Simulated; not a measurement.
# Nudged elastic band run: CH9BSi2

Input file:

```yaml
crystal:
  periodic: [false, false, false]
  atoms:
    - { symbol: C, position_ang: [-1.647675, -0.309611, 1.004465] }
    - { symbol: Si, position_ang: [0.144083, -0.907533, 1.127447] }
    - { symbol: B, position_ang: [1.334521, -0.346016, -0.399407] }
    - { symbol: Si, position_ang: [0.85934, 1.15199, -1.662295] }
    - { symbol: H, position_ang: [-1.688197, 0.77986, 0.896834] }
    - { symbol: H, position_ang: [-2.152262, -0.750082, 0.137123] }
    - { symbol: H, position_ang: [-2.21937, -0.583301, 1.897735] }
    - { symbol: H, position_ang: [0.171688, -2.385957, 1.339955] }
    - { symbol: H, position_ang: [0.791415, -0.293643, 2.333518] }
    - { symbol: H, position_ang: [2.364778, -0.93391, -0.565978] }
    - { symbol: H, position_ang: [0.039069, 0.515885, -2.741642] }
    - { symbol: H, position_ang: [2.016096, 1.824976, -2.317222] }
    - { symbol: H, position_ang: [0.007012, 2.202541, -1.035634] }
magnetization:
  spin_polarized: true
basis:
  gaussian: { orbitals: "6-31G*" }
hamiltonian:
  xc: b3lyp
  dispersion: d4
neb:
  order_check: false
  images: 5
  f_tol: 0.03
  max_iterations: 60
  final_atoms:
    - { symbol: C, position_ang: [-1.68124412, -0.15563276, 1.26317499] }
    - { symbol: Si, position_ang: [-0.05588241, -1.03500253, 0.91542576] }
    - { symbol: B, position_ang: [1.25155298, -0.46214559, -0.32607217] }
    - { symbol: Si, position_ang: [0.80159015, 0.82204282, -1.80058021] }
    - { symbol: H, position_ang: [-1.69652127, 0.29894149, 2.25908023] }
    - { symbol: H, position_ang: [-1.8770305, 0.61540069, 0.51249549] }
    - { symbol: H, position_ang: [-2.50306569, -0.88219527, 1.22380023] }
    - { symbol: H, position_ang: [1.185456, 0.18655175, 0.8656214] }
    - { symbol: H, position_ang: [0.30605634, -1.88444283, 2.08990071] }
    - { symbol: H, position_ang: [2.28352782, -1.06582894, -0.31226156] }
    - { symbol: H, position_ang: [0.66600743, 0.10648333, -3.10398557] }
    - { symbol: H, position_ang: [1.832686, 1.8837817, -2.00019557] }
    - { symbol: H, position_ang: [-0.49263472, 1.53724514, -1.57150473] }
  initial_path:
    images:
      - { positions_ang: [[-1.647675, -0.309611, 1.004465], [0.144083, -0.907533, 1.127447], [1.334521, -0.346016, -0.399407], [0.85934, 1.15199, -1.662295], [-1.688197, 0.77986, 0.896834], [-2.152262, -0.750082, 0.137123], [-2.21937, -0.583301, 1.897735], [0.171688, -2.385957, 1.339955], [0.791415, -0.293643, 2.333518], [2.364778, -0.93391, -0.565978], [0.039069, 0.515885, -2.741642], [2.016096, 1.824976, -2.317222], [0.007012, 2.202541, -1.035634]] }
      - { positions_ang: [[-1.59908861, -0.25977821, 1.10308066], [0.09015305, -0.97783892, 1.06371985], [1.29667119, -0.24087791, -0.28871976], [0.84968993, 1.00306709, -1.70217999], [-1.55061226, 0.77925252, 1.21847719], [-2.10630409, -0.42843022, 0.20165507], [-2.22687011, -0.63218595, 1.88815588], [0.19749807, -1.93131927, 0.73140168], [0.72685771, -0.70467656, 2.30514733], [2.35193091, -0.56107281, -0.23778394], [0.16481849, 0.20863718, -2.71922245], [1.97639615, 1.71054074, -2.3139785], [-0.15064243, 1.99988131, -1.23485402]] }
      - { positions_ang: [[-1.55050222, -0.20994543, 1.20169633], [0.03622311, -1.04814484, 0.9999927], [1.25882137, -0.13573981, -0.17803253], [0.84003985, 0.85414418, -1.74206497], [-1.41302752, 0.77864504, 1.54012038], [-2.06034618, -0.10677843, 0.26618713], [-2.23437021, -0.68107089, 1.87857676], [0.22330814, -1.47668153, 0.12284836], [0.66230042, -1.11571013, 2.27677667], [2.33908383, -0.18823563, 0.09041012], [0.29056798, -0.09861064, -2.6968029], [1.9366963, 1.59610548, -2.310735], [-0.30829687, 1.79722162, -1.43407404]] }
      - { positions_ang: [[-1.50191583, -0.16011264, 1.30031199], [-0.01770684, -1.11845076, 0.93626554], [1.22097156, -0.03060172, -0.06734529], [0.83038978, 0.70522128, -1.78194996], [-1.27544278, 0.77803757, 1.86176356], [-2.01438827, 0.21487335, 0.3307192], [-2.24187032, -0.72995584, 1.86899764], [0.24911821, -1.0220438, -0.48570496], [0.59774313, -1.52674369, 2.248406], [2.32623674, 0.18460156, 0.41860418], [0.41631746, -0.40585846, -2.67438334], [1.89699646, 1.48167022, -2.3074915], [-0.4659513, 1.59456193, -1.63329406]] }
      - { positions_ang: [[-1.56169192, -0.15861934, 1.28793299], [-0.03043203, -1.09063468, 0.92931895], [1.23116536, -0.17444968, -0.15358758], [0.8207899, 0.74416179, -1.78816004], [-1.41580228, 0.61833887, 1.99420245], [-1.96860235, 0.34838246, 0.39131129], [-2.32893544, -0.78070232, 1.65393184], [0.56123081, -0.61917861, -0.03526284], [0.5005142, -1.64597674, 2.1955709], [2.31200043, -0.23220861, 0.17498227], [0.49954745, -0.23507786, -2.81758409], [1.87555964, 1.61570738, -2.20505953], [-0.47484577, 1.57545634, -1.61269761]] }
      - { positions_ang: [[-1.62146802, -0.15712605, 1.27555399], [-0.04315722, -1.06281861, 0.92237236], [1.24135917, -0.31829763, -0.23982988], [0.81119002, 0.7831023, -1.79437012], [-1.55616178, 0.45864018, 2.12664134], [-1.92281642, 0.48189157, 0.45190339], [-2.41600057, -0.83144879, 1.43886603], [0.8733434, -0.21631343, 0.41517928], [0.40328527, -1.76520979, 2.1427358], [2.29776413, -0.64901877, -0.06863964], [0.58277744, -0.06429726, -2.96078483], [1.85412282, 1.74974454, -2.10262755], [-0.48374025, 1.55635074, -1.59210117]] }
      - { positions_ang: [[-1.68124412, -0.15563276, 1.26317499], [-0.05588241, -1.03500253, 0.91542576], [1.25155298, -0.46214559, -0.32607217], [0.80159015, 0.82204282, -1.80058021], [-1.69652127, 0.29894149, 2.25908023], [-1.8770305, 0.61540069, 0.51249549], [-2.50306569, -0.88219527, 1.22380023], [1.185456, 0.18655175, 0.8656214], [0.30605634, -1.88444283, 2.08990071], [2.28352782, -1.06582894, -0.31226156], [0.66600743, 0.10648333, -3.10398557], [1.832686, 1.8837817, -2.00019557], [-0.49263472, 1.53724514, -1.57150473]] }
```

Run as:

```bash
$ dft run input.yaml --threads 2 --pin off --max-ram 3072MiB --backend cpu --events-out ev --progress --plain --runs-dir out
```

Output, in part (warnings, iteration lines):

```
NEB end point (image 0): max|allowed force component| = 9.256e-3 eV/Å (the criterion of neb.relax_end_points is 1.000e-2)
NEB end point (image 6): max|allowed force component| = 1.871e-2 eV/Å (the criterion of neb.relax_end_points is 1.000e-2)
NEB iter   1: max|band force component| = 2.867e1 eV/Å  barrier→ = 7.7197 eV  barrier← = 7.6700 eV  Δτ_max = 0.2000 Å  (221 SCF iters)
NEB iter   2: max|band force component| = 8.602e0 eV/Å  barrier→ = 4.0595 eV  barrier← = 4.0098 eV  Δτ_max = 0.1972 Å  (160 SCF iters)
NEB iter   3: max|band force component| = 4.058e0 eV/Å  barrier→ = 2.9874 eV  barrier← = 2.9378 eV  Δτ_max = 0.1989 Å  (168 SCF iters)
NEB iter   4: max|band force component| = 1.593e0 eV/Å  barrier→ = 2.2246 eV  barrier← = 2.1749 eV  Δτ_max = 0.1996 Å  (151 SCF iters)
NEB iter   5: max|band force component| = 1.524e0 eV/Å  barrier→ = 1.8270 eV  barrier← = 1.7773 eV  Δτ_max = 0.1995 Å  (146 SCF iters)
NEB iter   6: max|band force component| = 1.156e0 eV/Å  barrier→ = 1.6157 eV  barrier← = 1.5661 eV  Δτ_max = 0.2000 Å  (145 SCF iters)
NEB iter   7: max|band force component| = 1.014e0 eV/Å  barrier→ = 1.2746 eV  barrier← = 1.2249 eV  Δτ_max = 0.2000 Å  (143 SCF iters)
NEB iter   8: max|band force component| = 5.748e-1 eV/Å  barrier→ = 1.0312 eV  barrier← = 0.9815 eV  Δτ_max = 0.1949 Å  (142 SCF iters)
NEB iter   9: max|band force component| = 7.681e-1 eV/Å  barrier→ = 1.1319 eV  barrier← = 1.0822 eV  Δτ_max = 0.1991 Å  (139 SCF iters)
NEB iter  10: max|band force component| = 8.683e-1 eV/Å  barrier→ = 1.2549 eV  barrier← = 1.2052 eV  Δτ_max = 0.1987 Å  (136 SCF iters)
NEB iter  11: max|band force component| = 1.171e0 eV/Å  barrier→ = 1.2461 eV  barrier← = 1.1965 eV  Δτ_max = 0.1962 Å  (138 SCF iters)
NEB iter  12: max|band force component| = 1.048e0 eV/Å  barrier→ = 1.2856 eV  barrier← = 1.2359 eV  Δτ_max = 0.2000 Å  (137 SCF iters)
NEB iter  13: max|band force component| = 1.091e0 eV/Å  barrier→ = 1.3272 eV  barrier← = 1.2775 eV  Δτ_max = 0.2000 Å  (140 SCF iters)
NEB iter  14: max|band force component| = 1.018e0 eV/Å  barrier→ = 1.3327 eV  barrier← = 1.2830 eV  Δτ_max = 0.2000 Å  (139 SCF iters)
NEB iter  15: max|band force component| = 1.200e0 eV/Å  barrier→ = 1.3547 eV  barrier← = 1.3051 eV  Δτ_max = 0.2000 Å  (137 SCF iters)
NEB iter  16: max|band force component| = 1.235e0 eV/Å  barrier→ = 1.3438 eV  barrier← = 1.2941 eV  Δτ_max = 0.2000 Å  (140 SCF iters)
NEB iter  17: max|band force component| = 1.138e0 eV/Å  barrier→ = 1.4283 eV  barrier← = 1.3786 eV  Δτ_max = 0.1976 Å  (145 SCF iters)
NEB iter  18: max|band force component| = 8.920e-1 eV/Å  barrier→ = 1.6221 eV  barrier← = 1.5724 eV  Δτ_max = 0.2000 Å  (147 SCF iters)
NEB iter  19: max|band force component| = 5.476e-1 eV/Å  barrier→ = 1.7441 eV  barrier← = 1.6945 eV  Δτ_max = 0.2000 Å  (141 SCF iters)
NEB iter  20: max|band force component| = 4.351e-1 eV/Å  barrier→ = 1.6273 eV  barrier← = 1.5776 eV  CI = image 4  Δτ_max = 0.2000 Å  (144 SCF iters)
NEB iter  21: max|band force component| = 5.815e-1 eV/Å  barrier→ = 1.3098 eV  barrier← = 1.2601 eV  CI = image 4  Δτ_max = 0.1002 Å  (143 SCF iters)
NEB iter  22: max|band force component| = 1.013e0 eV/Å  barrier→ = 1.1587 eV  barrier← = 1.1090 eV  CI = image 4  Δτ_max = 0.0500 Å  (139 SCF iters)
NEB iter  23: max|band force component| = 4.468e-1 eV/Å  barrier→ = 1.0976 eV  barrier← = 1.0480 eV  CI = image 4  Δτ_max = 0.1003 Å  (136 SCF iters)
NEB iter  24: max|band force component| = 3.894e-1 eV/Å  barrier→ = 0.9996 eV  barrier← = 0.9500 eV  CI = image 4  Δτ_max = 0.2000 Å  (135 SCF iters)
NEB iter  25: max|band force component| = 5.072e-1 eV/Å  barrier→ = 0.8795 eV  barrier← = 0.8299 eV  CI = image 4  Δτ_max = 0.1990 Å  (140 SCF iters)
NEB iter  26: max|band force component| = 5.935e-1 eV/Å  barrier→ = 0.8248 eV  barrier← = 0.7751 eV  CI = image 4  Δτ_max = 0.2000 Å  (139 SCF iters)
NEB iter  27: max|band force component| = 9.455e-1 eV/Å  barrier→ = 0.9251 eV  barrier← = 0.8754 eV  CI = image 4  Δτ_max = 0.1004 Å  (142 SCF iters)
NEB iter  28: max|band force component| = 6.582e-1 eV/Å  barrier→ = 0.9775 eV  barrier← = 0.9278 eV  CI = image 4  Δτ_max = 0.2000 Å  (140 SCF iters)
NEB iter  29: max|band force component| = 6.798e-1 eV/Å  barrier→ = 1.0253 eV  barrier← = 0.9757 eV  CI = image 4  Δτ_max = 0.1979 Å  (144 SCF iters)
NEB iter  30: max|band force component| = 5.893e-1 eV/Å  barrier→ = 1.1528 eV  barrier← = 1.1031 eV  CI = image 4  Δτ_max = 0.1987 Å  (142 SCF iters)
NEB iter  31: max|band force component| = 6.566e-1 eV/Å  barrier→ = 1.3743 eV  barrier← = 1.3246 eV  CI = image 4  Δτ_max = 0.1907 Å  (141 SCF iters)
NEB iter  32: max|band force component| = 8.253e-1 eV/Å  barrier→ = 1.4107 eV  barrier← = 1.3611 eV  CI = image 4  Δτ_max = 0.2000 Å  (143 SCF iters)
NEB iter  33: max|band force component| = 9.147e-1 eV/Å  barrier→ = 1.4998 eV  barrier← = 1.4501 eV  CI = image 4  Δτ_max = 0.2000 Å  (143 SCF iters)
NEB iter  34: max|band force component| = 9.179e-1 eV/Å  barrier→ = 1.8450 eV  barrier← = 1.7953 eV  CI = image 4  Δτ_max = 0.1990 Å  (144 SCF iters)
NEB iter  35: max|band force component| = 7.530e-1 eV/Å  barrier→ = 1.9331 eV  barrier← = 1.8835 eV  CI = image 4  Δτ_max = 0.2000 Å  (142 SCF iters)
NEB iter  36: max|band force component| = 8.132e-1 eV/Å  barrier→ = 2.2699 eV  barrier← = 2.2203 eV  CI = image 4  Δτ_max = 0.1004 Å  (146 SCF iters)
NEB iter  37: max|band force component| = 1.059e0 eV/Å  barrier→ = 2.2270 eV  barrier← = 2.1773 eV  CI = image 4  Δτ_max = 0.1004 Å  (142 SCF iters)
NEB iter  38: max|band force component| = 9.807e-1 eV/Å  barrier→ = 2.1600 eV  barrier← = 2.1103 eV  CI = image 4  Δτ_max = 0.1997 Å  (137 SCF iters)
NEB iter  39: max|band force component| = 6.456e-1 eV/Å  barrier→ = 2.0598 eV  barrier← = 2.0101 eV  CI = image 4  Δτ_max = 0.1974 Å  (144 SCF iters)
NEB iter  40: max|band force component| = 4.964e-1 eV/Å  barrier→ = 1.9861 eV  barrier← = 1.9365 eV  CI = image 4  Δτ_max = 0.1994 Å  (142 SCF iters)
NEB iter  41: max|band force component| = 5.504e-1 eV/Å  barrier→ = 1.9486 eV  barrier← = 1.8989 eV  CI = image 4  Δτ_max = 0.1002 Å  (139 SCF iters)
NEB iter  42: max|band force component| = 2.481e-1 eV/Å  barrier→ = 1.9370 eV  barrier← = 1.8873 eV  CI = image 4  Δτ_max = 0.1906 Å  (140 SCF iters)
NEB iter  43: max|band force component| = 2.560e-1 eV/Å  barrier→ = 1.9247 eV  barrier← = 1.8750 eV  CI = image 4  Δτ_max = 0.0958 Å  (139 SCF iters)
NEB iter  44: max|band force component| = 1.536e-1 eV/Å  barrier→ = 1.9195 eV  barrier← = 1.8699 eV  CI = image 4  Δτ_max = 0.0958 Å  (132 SCF iters)
NEB iter  45: max|band force component| = 1.157e-1 eV/Å  barrier→ = 1.9162 eV  barrier← = 1.8665 eV  CI = image 4  Δτ_max = 0.0958 Å  (134 SCF iters)
NEB iter  46: max|band force component| = 1.017e-1 eV/Å  barrier→ = 1.9160 eV  barrier← = 1.8663 eV  CI = image 4  Δτ_max = 0.0957 Å  (132 SCF iters)
NEB iter  47: max|band force component| = 9.083e-2 eV/Å  barrier→ = 1.9154 eV  barrier← = 1.8657 eV  CI = image 4  Δτ_max = 0.0960 Å  (132 SCF iters)
NEB iter  48: max|band force component| = 9.799e-2 eV/Å  barrier→ = 1.9150 eV  barrier← = 1.8653 eV  CI = image 4  Δτ_max = 0.0958 Å  (131 SCF iters)
NEB iter  49: max|band force component| = 1.504e-1 eV/Å  barrier→ = 1.9147 eV  barrier← = 1.8650 eV  CI = image 4  Δτ_max = 0.0480 Å  (129 SCF iters)
NEB iter  50: max|band force component| = 1.294e-1 eV/Å  barrier→ = 1.9145 eV  barrier← = 1.8648 eV  CI = image 4  Δτ_max = 0.0480 Å  (128 SCF iters)
NEB iter  51: max|band force component| = 1.088e-1 eV/Å  barrier→ = 1.9143 eV  barrier← = 1.8647 eV  CI = image 4  Δτ_max = 0.0480 Å  (125 SCF iters)
NEB iter  52: max|band force component| = 7.065e-2 eV/Å  barrier→ = 1.9142 eV  barrier← = 1.8645 eV  CI = image 4  Δτ_max = 0.0481 Å  (125 SCF iters)
NEB iter  53: max|band force component| = 7.541e-2 eV/Å  barrier→ = 1.9141 eV  barrier← = 1.8644 eV  CI = image 4  Δτ_max = 0.0480 Å  (125 SCF iters)
NEB iter  54: max|band force component| = 8.731e-2 eV/Å  barrier→ = 1.9141 eV  barrier← = 1.8644 eV  CI = image 4  Δτ_max = 0.0240 Å  (125 SCF iters)
NEB iter  55: max|band force component| = 8.292e-2 eV/Å  barrier→ = 1.9140 eV  barrier← = 1.8643 eV  CI = image 4  Δτ_max = 0.0480 Å  (125 SCF iters)
NEB iter  56: max|band force component| = 8.773e-2 eV/Å  barrier→ = 1.9140 eV  barrier← = 1.8644 eV  CI = image 4  Δτ_max = 0.0480 Å  (124 SCF iters)
NEB iter  57: max|band force component| = 8.601e-2 eV/Å  barrier→ = 1.9140 eV  barrier← = 1.8643 eV  CI = image 4  Δτ_max = 0.0480 Å  (121 SCF iters)
NEB iter  58: max|band force component| = 8.624e-2 eV/Å  barrier→ = 1.9140 eV  barrier← = 1.8643 eV  CI = image 4  Δτ_max = 0.0480 Å  (120 SCF iters)
NEB iter  59: max|band force component| = 8.920e-2 eV/Å  barrier→ = 1.9140 eV  barrier← = 1.8643 eV  CI = image 4  Δτ_max = 0.0959 Å  (117 SCF iters)
NEB iter  60: max|band force component| = 9.277e-2 eV/Å  barrier→ = 1.9140 eV  barrier← = 1.8643 eV  CI = image 4  Δτ_max = 0.0958 Å  (120 SCF iters)
Error: NEB band did not converge after 60 iterations: max|band force component| = 9.28e-2 eV/Å (threshold 3.0e-2); raise `neb.max_iterations` in a new run, which can start from the last band evaluated (`neb.initial_path`, with `crystal.atoms` and `neb.final_atoms` set to its first and last images), …
```

The run ended unconverged. The band didn't meet its force threshold, so its energies are provisional: the largest band force was still 0.09 eV/Å, and over the last iterations the top stayed at 1.91 eV. Neighbouring images lie up to 3.3 Å apart, so the band is torn or far too coarse.

Final band:

| image | path coordinate (Å) | energy (kJ/mol) |
| --- | --- | --- |
| 0 | 0.00 | 0.0 |
| 1 | 3.30 | 8.8 |
| 2 | 6.59 | 11.9 |
| 3 | 9.89 | 6.8 |
| 4 | 13.18 | 184.7 |
| 5 | 16.28 | 6.2 |
| 6 | 19.39 | 4.8 |

Run time: 13 min on 2 threads of AMD EPYC 7R13 Processor (Zen 3), with other jobs on the host, peak memory 0.29 GiB.
